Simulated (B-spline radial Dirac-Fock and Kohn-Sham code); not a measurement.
## Form factor and incoherent scattering function of Ds⁸³⁺

System: the Ds⁸³⁺ ion, [Ar] 3d9 (predicted ground configuration).

Input file task.json (cfg lists n, l and occupation; rrms is the nuclear radius in fm):

```json
{"items": [{
  "Z": 110,
  "q": 83,
  "cfg": [[1, 0, 2], [2, 0, 2], [2, 1, 6], [3, 0, 2], [3, 1, 6], [3, 2, 9]],
  "A": 282,
  "rrms": 6.0522,
  "do": ["scatter"],
  "s": [0.0, 0.05, 0.1, 0.15, 0.2, 0.25, 0.3, 0.35, 0.4, 0.45, 0.5, 0.6, 0.7, 0.8, 0.9, 1.0, 1.1, 1.2, 1.4, 1.6, 1.8, 2.0, 2.5, 3.0, 3.5, 4.0, 5.0, 6.0],
  "pz": [0, 0.1, 0.2, 0.3, 0.4, 0.5, 0.6, 0.8, 1.0, 1.2, 1.4, 1.6, 1.8, 2.0, 2.5, 3.0, 4.0, 5.0, 7.0, 10.0, 15.0, 20.0, 30.0, 40.0, 60.0, 100.0],
  "hv_scatter": [1000, 2000, 10000, 20000, 30000, 50000, 500000, 1000000]
}]}
```

Command: `python xray_run.py task.json out`

The computed values come from a B-spline atomic structure program: configuration-average Dirac-Fock orbitals. f₀ is the Fourier transform of the spherical electron density, S the Waller-Hartree incoherent function, and s = sin θ/λ.

| s (Å⁻¹) | f₀ | S |
| --- | --- | --- |
| 0 | 27.000 | 0.000 |
| 0.05 | 26.995 | 0.004 |
| 0.1 | 26.981 | 0.016 |
| 0.15 | 26.958 | 0.037 |
| 0.2 | 26.925 | 0.066 |
| 0.25 | 26.883 | 0.103 |
| 0.3 | 26.832 | 0.148 |
| 0.35 | 26.772 | 0.201 |
| 0.4 | 26.703 | 0.261 |
| 0.45 | 26.625 | 0.330 |
| 0.5 | 26.538 | 0.406 |
| 0.6 | 26.338 | 0.580 |
| 0.7 | 26.104 | 0.783 |
| 0.8 | 25.838 | 1.013 |
| 0.9 | 25.541 | 1.268 |
| 1 | 25.215 | 1.547 |
| 1.1 | 24.861 | 1.847 |
| 1.2 | 24.482 | 2.167 |
| 1.4 | 23.653 | 2.857 |
| 1.6 | 22.746 | 3.600 |
| 1.8 | 21.777 | 4.381 |
| 2 | 20.764 | 5.184 |
| 2.5 | 18.147 | 7.204 |
| 3 | 15.593 | 9.128 |
| 3.5 | 13.274 | 10.880 |
| 4 | 11.289 | 12.442 |
| 5 | 8.406 | 15.050 |
| 6 | 6.721 | 17.110 |

f₀ starts at the number of electrons, 27, and has fallen to half at s ≈ 3.45 Å⁻¹. The sum of ⟨r²⟩ over the electrons is 0.2539 bohr².
